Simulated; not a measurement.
Cost and result up the ladder for (MeBe-mu-H)2 (C2H8Be2) (12 atoms). Charge 0, multiplicity 1. Geometry: PBE-D4/def2-TZVP.

| atom | x (Å) | y (Å) | z (Å) |
| --- | --- | --- | --- |
| Be1 | 0.033 | -0.792 | -0.624 |
| C2 | 0.052 | -2.122 | -1.664 |
| H3 | -0.941 | 0.319 | -0.441 |
| Be4 | -0.025 | 0.782 | 0.637 |
| C5 | -0.049 | 2.121 | 1.665 |
| H6 | 0.949 | -0.329 | 0.454 |
| H7 | 1.043 | -2.589 | -1.766 |
| H8 | -0.306 | -1.874 | -2.677 |
| H9 | -0.628 | -2.910 | -1.291 |
| H10 | 0.477 | 2.972 | 1.194 |
| H11 | 0.461 | 1.942 | 2.624 |
| H12 | -1.067 | 2.479 | 1.889 |

The program on 2 threads of Arm Neoverse V1 on a shared host. Times are rough, and most runs start from the orbitals of an earlier one. ωB97M-V/def2-TZVP serves as the yardstick here, not as an exact answer. Differences are given only for rows in sets of like size (and for xTB, whose basis is part of the method), since another set adds its own error. Binding counts from free atoms at the same level (Be singlet, C triplet, H doublet; other spins of the atoms weren't run), without zero-point energy or a counterpoise term.

HSE06 is defined as in plane-wave codes, on full-range PBE exchange. Correlated methods freeze 2 core orbitals.

Correlated methods converge slowly with the basis.

| level | functions | wall time |
| --- | --- | --- |
| HF/def2-TZVP | 148 | 0.6 s |
| PBE0-D4/def2-SVP | 86 | 0.95 s |
| LDA (SPW92)/def2-TZVP | 148 | 1 s |
| PBE-D4/def2-SVP | 86 | 1 s |
| MP2/def2-TZVP | 148 | 1.1 s |
| PBE-D4/def2-TZVP | 148 | 1.6 s |
| PBE0-D4/def2-TZVP | 148 | 1.8 s |
| HSE06-D4/def2-TZVP | 148 | 1.8 s |
| CAM-B3LYP-D4/def2-TZVP | 148 | 2.1 s |
| r2SCAN-D4/def2-TZVP | 148 | 3.1 s |
| r2SCANh-D4/def2-TZVP | 148 | 3.4 s |
| ωB97M-V/def2-TZVP | 148 | 7.5 s |
| CCSD(T)/def2-TZVPP | 212 | 88 s |

Q: Estimate what each level gives for the binding energy per atom (eV).

A: 
```csv
level,binding energy per atom (eV),difference from ωB97M-V/def2-TZVP (eV)
HF/def2-TZVP,2.66,-0.75
PBE0-D4/def2-SVP,3.44,–
LDA (SPW92)/def2-TZVP,3.80,0.39
PBE-D4/def2-SVP,3.46,–
MP2/def2-TZVP,3.28,-0.13
PBE-D4/def2-TZVP,3.45,0.04
PBE0-D4/def2-TZVP,3.43,0.01
HSE06-D4/def2-TZVP,3.43,0.02
CAM-B3LYP-D4/def2-TZVP,3.45,0.04
r2SCAN-D4/def2-TZVP,3.45,0.03
r2SCANh-D4/def2-TZVP,3.44,0.03
ωB97M-V/def2-TZVP,3.41,0.00
CCSD(T)/def2-TZVPP,3.31,-0.11
```
